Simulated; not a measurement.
A nudged elastic band was laid between two geometries of H₅NO₂SiTe (10 atoms, charge 0, multiplicity 1).

Level of theory: RKS PBE0-D4/def2-SVP.

- movable images: 5
- climbing image: yes
- spring: 5.0 eV/Å²
- optimiser: quadratic models (default)
- start path: IDPP
- force threshold: 0.05 eV/Å
- iteration limit: 60
- end points: relaxed

First end point:

```xyz
10
Properties=species:S:1:pos:R:3
N -1.248 -0.283 -0.812
Si 0.022 -0.021 0.302
O 0.876 -1.438 0.232
O -0.584 0.369 1.795
Te 1.542 1.945 -0.020
H -1.876 0.472 -1.061
H -1.089 -0.912 -1.590
H 1.763 -1.390 0.603
H -1.351 -0.153 2.056
H 2.028 1.359 -1.502
```

Last end point:

```xyz
10
Properties=species:S:1:pos:R:3
N -1.340 -0.171 -0.989
Si -0.158 -0.110 0.224
O 0.689 -1.525 0.084
O -0.973 0.147 1.640
Te 1.556 1.762 0.199
H -2.084 0.512 -1.039
H -1.135 -0.599 -1.883
H 1.591 -1.492 0.417
H -0.443 0.373 2.410
H 2.381 1.052 -1.061
```

**Question.** What changes between the two ends?

**Answer.** No bond is made or broken. The dihedral Te5–Si2–O4–H9 goes from 167 to -43°.

**Question.** What energy profile does the band end with?

**Answer.** The run converged. The highest image is number 3 of 0 to 6, 0.086 eV above the first end and 0.024 eV above the last; the last end lies 0.062 eV above the first. A vibrational analysis at the climbing image gives one clearly imaginary mode, 227i cm⁻¹: a first-order saddle point.

```csv
image,path coordinate (Å),energy (eV),dihedral Te5–Si2–O4–H9 (°)
0,0.00,0.000,167
1,0.39,0.018,-167
2,0.77,0.057,-136
3,1.16,0.086,-101
4,1.46,0.083,-77
5,1.76,0.069,-56
6,2.06,0.062,-43
```

**Question.** What is the geometry of the highest image?

**Answer.** 
```xyz
10
Properties=species:S:1:pos:R:3:forces:R:3
N -1.226 -0.158 -1.043 -0.02 0.02 0.01
Si -0.130 -0.055 0.256 0.02 -0.03 -0.02
O 0.639 -1.518 0.371 -0.01 -0.02 -0.01
O -0.999 0.355 1.603 0.01 0.06 -0.03
Te 1.656 1.729 0.142 0.00 0.01 0.01
H -1.964 0.534 -1.110 0.00 -0.01 -0.01
H -0.902 -0.449 -1.957 0.01 0.00 0.00
H 1.562 -1.459 0.637 0.01 0.01 0.00
H -0.812 -0.155 2.395 -0.01 -0.04 0.03
H 2.257 1.125 -1.290 -0.01 -0.01 0.00
```

**Question.** What are the harmonic wavenumbers there?

**Answer.** 227i, 102, 137, 178, 202, 213, 283, 322, 387, 391, 434, 560, 754, 803, 809, 855, 967, 974, 1535, 2139, 3618, 3723, 3919, 3954 cm⁻¹.

Run time: 2.5 min on 2 threads of Intel(R) Xeon(R) Platinum 8375C CPU @ 2.90GHz (Ice Lake) (shared host), peak memory 0.31 GiB.
